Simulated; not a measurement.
One change: `BO[CH2][AlH2]` becomes `CO[CH2][AlH2]`.

PBE0-D4/def2-TZVP geometries, multiplicity 1. Each molecule was computed in one conformer, which needn't be the lowest.

```csv
property,`BO[CH2][AlH2]`
LUMO energy (PBE0/def2-TZVPP) / eV,-1.64
HOMO energy (B3LYP/def2-TZVPP) / eV,-7.53
zero-point energy (PBE0-D4/def2-TZVP) / kJ/mol,172.8
LUMO energy (B3LYP/def2-TZVPP) / eV,-1.87
size of the dipole moment (B3LYP/def2-TZVPP) / D,1.56
HOMO–LUMO gap (ωB97M-V/def2-TZVPP) / eV,9.93
```

(1) Give the same properties after the change, and the shifts. (Best estimate.)

Results:

(1) Computed: 
| property | `CO[CH2][AlH2]` | shift |
| --- | --- | --- |
| LUMO energy (PBE0/def2-TZVPP) / eV | -1.35 | 0.29 |
| HOMO energy (B3LYP/def2-TZVPP) / eV | -7.20 | 0.33 |
| zero-point energy (PBE0-D4/def2-TZVP) / kJ/mol | 214.6 | 41.8 |
| LUMO energy (B3LYP/def2-TZVPP) / eV | -1.58 | 0.29 |
| size of the dipole moment (B3LYP/def2-TZVPP) / D | 1.37 | -0.19 |
| HOMO–LUMO gap (ωB97M-V/def2-TZVPP) / eV | 10.06 | 0.13 |

The zero-point energy changes by 41.8 kJ/mol with +3 modes. Dipoles are sizes alone; their direction can turn.

B3LYP here is the variant with VWN-RPA as its local correlation; programs differ in this.

Positive LUMOs are unbound, so they and the gaps depend on the basis.

Wall-clock times of runs on species here (10 to 11 atoms): PBE0-D4/def2-TZVPP single point (2 runs), 4 to 4.2 s each; B97M-V/def2-TZVPP single point (2 runs), 9 to 15 s each; PBE0-D4/def2-TZVP relaxation (2 runs), 31 to 45 s each; PBE0-D4/def2-TZVP vibrational analysis (2 runs), 2.4 to 3.2 min each. They ran on 2 threads of Arm Neoverse V1 or Intel Xeon Platinum 8259CL. The hosts were shared, and the program was a development build.
